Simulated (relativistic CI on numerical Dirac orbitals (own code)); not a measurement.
**Th4+: 5d photoemission**

Computed with this model: Dirac-Coulomb-Breit CI, KLI orbitals optimised for each configuration, QED by a radiative potential, multiplet model of photoemission in the sudden approximation, unscaled Slater integrals; configurations [Xe] 4f14 5d10 6s2 6p6 → [Xe] 4f14 5d9 6s2 6p6; 80 K; Lorentzian 0.8 eV and Gaussian 0.6 eV FWHM. Energies are those of the free ion, without screening or charge transfer. The energies are binding energies and can lie tens of eV above those of solids. S is read from ⟨S²⟩ = S(S + 1).

free ion: ground-state S = 0.00, centroid 133.65 eV. Peaks (eV, height): 130.9 (100), 137.8 (67).

Strongest unbroadened transitions for free ion:

```csv
Energy (eV),Relative strength
130.90,100.0
137.79,66.7
```
